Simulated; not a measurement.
A set of 12 reactions (substitution), with CCSD(T)/CBS values in kJ/mol:

```csv
reaction,ΔE
`FC(Cl)CBr` + H–F → `FCC(F)Cl` + HBr,37.4
`FC(Cl)CBr` + H–F → `FC(F)CBr` + HCl,-2.6
`N[Si](O)(F)CF` + `NC=O` → `O=CNCF` + `N[SiH](O)F`,19.3
`CC(O)(O)C=O` + `C1N[SiH2]O1` → `O=CN1CO[SiH2]1` + `CC(O)O`,-51.4
`COC(O)F` + `C1NCS1` → `CN1CSC1` + `OC(O)F`,-32.3
`CC(F)CF` + `BNC` → `BN(C)CF` + `CCF`,12.1
`BOCC(F)(F)F` + `[OH][In]([F])[F]` → `[F][In]([F])[O]CC(F)(F)F` + `BO`,-12.4
`Cl[C]1([GeH3])CO1` + HCl → `ClC1(Cl)CO1` + GeH₄,54.5
`FC[SiH2][InH2]` + `O[SiH2][SiH3]` → `FCO[SiH2][SiH3]` + `[SiH3][InH2]`,33.5
`C/C=C/CO` + H–F → `C/C=C/CF` + H₂O,0.8
`[SiH3][CH2][AlH][GaH2]` + CH₃OH → `CO[CH2][AlH][GaH2]` + SiH₄,89.1
`C=CCC1CO1` + H₂S → `SCC1CO1` + `C=C`,18.5
```

Gas-phase electronic energies from the program, PBE0-D4/def2-TZVP geometries. CCSD(T)/CBS is the MP2 limit (def2-TZVPP, def2-QZVPP) plus CCSD(T) − MP2 in def2-TZVPP, frozen cores. This one scheme is used for every species. Double bonds are as drawn, so ΔE can hold a change between cis and trans. DFT in def2-TZVPP. B3LYP here is the variant with VWN-RPA as its local correlation; programs differ in this. Elements past krypton have def2 core potentials. For Br, Ga, Ge, In outer-core shells are correlated without core-valence functions, which leaves a few kJ/mol of doubt a bond. Scalar relativity is left out up to krypton. One conformer a species, not always the lowest. Close contacts that the SMILES don't draw, and that count in the energies: F···In 2.52 Å in `[F][In]([F])[O]CC(F)(F)F`; Ga···O 2.22 Å in `CO[CH2][AlH][GaH2]`.

**Question.** Give the mean, mean absolute and largest difference (level minus CCSD(T)/CBS, kJ/mol) for: PBE-D4, r2SCAN-D4, PBE0-D4, B3LYP-D4, ωB97M-V, PBE, r2SCAN, PBE0, B3LYP, HF/def2-TZVPP, CCSD(T)/def2-TZVPP, SCS-MP2/def2-QZVPP, MP2/CBS(def2), CCSD/CBS(def2). (Estimate.)

**Answer.** The calculation gave: 
| level | mean | mean absolute | largest |
| --- | --- | --- | --- |
| PBE-D4 | -3.0 | 4.6 | -12.6 |
| r2SCAN-D4 | -4.3 | 5.4 | -13.6 |
| PBE0-D4 | -2.7 | 4.6 | -10.0 |
| B3LYP-D4 | -4.8 | 6.8 | -13.2 |
| ωB97M-V | -3.2 | 4.9 | -13.0 |
| PBE | -3.8 | 6.0 | -15.0 |
| r2SCAN | -4.5 | 5.7 | -14.7 |
| PBE0 | -3.4 | 5.8 | -12.4 |
| B3LYP | -6.2 | 9.2 | -20.5 |
| HF/def2-TZVPP | -10.3 | 13.5 | -29.1 |
| CCSD(T)/def2-TZVPP | -2.5 | 3.5 | -8.1 |
| SCS-MP2/def2-QZVPP | -1.3 | 2.2 | -4.6 |
| MP2/CBS(def2) | 2.5 | 4.4 | 12.5 |
| CCSD/CBS(def2) | -0.5 | 1.4 | -3.8 |

The largest T1 diagnostic in the set is 0.018, for `[OH][In]([F])[F]` (customary mark 0.02).

CCSD(T)/CBS is a level of theory with its own doubt, and the functionals carry their triple-zeta basis error, so these figures describe this set and don't rank the functionals.

Wall times of runs on species here (2 to 14 atoms): PBE-D4/def2-TZVPP single point (44 runs), 0.2 to 4.1 s each on 2 to 4 threads, plus one NVIDIA H100 GPU for 2 of the runs; r2SCAN-D4/def2-TZVPP single point (44 runs), 0.45 to 7 s each on 2 to 4 threads, plus one NVIDIA H100 GPU for 2 of the runs; MP2/def2-QZVPP single point (32 runs), 4.6 to 34 s each on 2 to 4 threads, plus one NVIDIA H100 GPU for 2 of the runs; PBE0-D4/def2-TZVP vibrational analysis (39 runs), 0.8 s to 3.8 min each on 2 to 4 threads, plus one NVIDIA H100 GPU for 2 of the runs. They ran on various AMD EPYC, Arm Neoverse and Intel Xeon processors (where recorded). Some hosts and some GPUs were shared, so the times are rough. The program was a development build.
